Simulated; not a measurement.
Polarisability of neutral plutonium, [Rn] 5f6 7s2, at imaginary frequency. Calculated with a radial shooting solver on a logarithmic mesh with Libxc functionals: scalar-relativistic Kohn-Sham, LB94 model potential, spin-polarised, spherical densities, finite nucleus; open shells are filled with parallel spins first (spin-orbit coupling, left out, can overturn this in heavy ions); Fermi nuclear charge, rms radius 5.8948 fm. Response by self-consistent Sternheimer equations with the Hartree and adiabatic LDA kernel, the relativistic mass of each level held fixed and spin-orbit coupling left out.

w (hartree)  alpha1(iw) (bohr^3)
0.00266                    107.9
0.0143                     107.0
0.0360                     102.4
0.0697                     90.01
0.118                      69.84
0.186                      48.11
0.280                      31.04
0.413                      19.88
0.605                      12.96
0.892                      8.468
1.35                       5.289
2.12                       2.992
3.59                       1.446
6.94                      0.5323
17.5                      0.1175

Static values: alpha1 = 107.9 bohr^3 (15.99 angstrom^3; uncoupled 213.0). Recommended static value: 132 bohr^3 (Schwerdtfeger and Nagle, 2023 table).

Run time: the calculation behind this needed 1.9 s of wall time on one thread (processor not recorded).
